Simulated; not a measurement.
Computed with an electronic-structure code on PBE0-D4/def2-TZVP structures; ΔE is electronic, products minus reactants. CCSD(T)/CBS adds triple-zeta CCSD(T) − MP2 to the extrapolated MP2 energy (def2 sets, frozen cores). This one scheme is used for every species. DFT in def2-TZVPP. For Mg outer-core shells are correlated without core-valence functions, which leaves a few kJ/mol of doubt a bond. One conformer a species, not always the lowest.

Consider the redistribution: `CS[SiH]` + `[SH][Mg][SH]` → `[SiH]S` + `C[S][Mg][SH]`.

Question: Is it downhill or uphill in electronic energy at CCSD(T)/CBS, and by how much? (Estimate.)

Answer: the program gave: Uphill: ΔE = +0.27 eV.

Question: What do these levels give: PBE-D4, r2SCAN-D4, ωB97X-V, ωB97M-V, B2PLYP, r2SCAN, PBE0, HF/def2-TZVPP, SCS-MP2/def2-TZVPP, CCSD(T)/def2-TZVPP, HF/def2-QZVPP, MP2/def2-QZVPP? (Estimate.)

Answer: Computed: PBE-D4 0.29, r2SCAN-D4 0.30, ωB97X-V 0.26, ωB97M-V 0.27, B2PLYP 0.27, r2SCAN 0.30, PBE0 0.28, HF/def2-TZVPP 0.22, SCS-MP2/def2-TZVPP 0.26, CCSD(T)/def2-TZVPP 0.27, HF/def2-QZVPP 0.23, MP2/def2-QZVPP 0.29 eV.

Largest T1 diagnostic among the species: 0.016.

In def2-TZVPP, CCSD(T) changes the Hartree–Fock value by +0.04 eV (the triples alone add +0.01 eV) and MP2 changes it by +0.06 eV.

Wall-clock times of runs on species here (4 to 8 atoms): PBE-D4/def2-TZVPP single point (4 runs), 0.95 to 2.7 s each; PBE0-D4/def2-TZVP vibrational analysis (3 runs), 21 to 34 s each. They ran on 2 to 4 threads of AMD EPYC 7R13 or Arm Neoverse V1 (where recorded). Some hosts were shared with other jobs. The program was a development build.
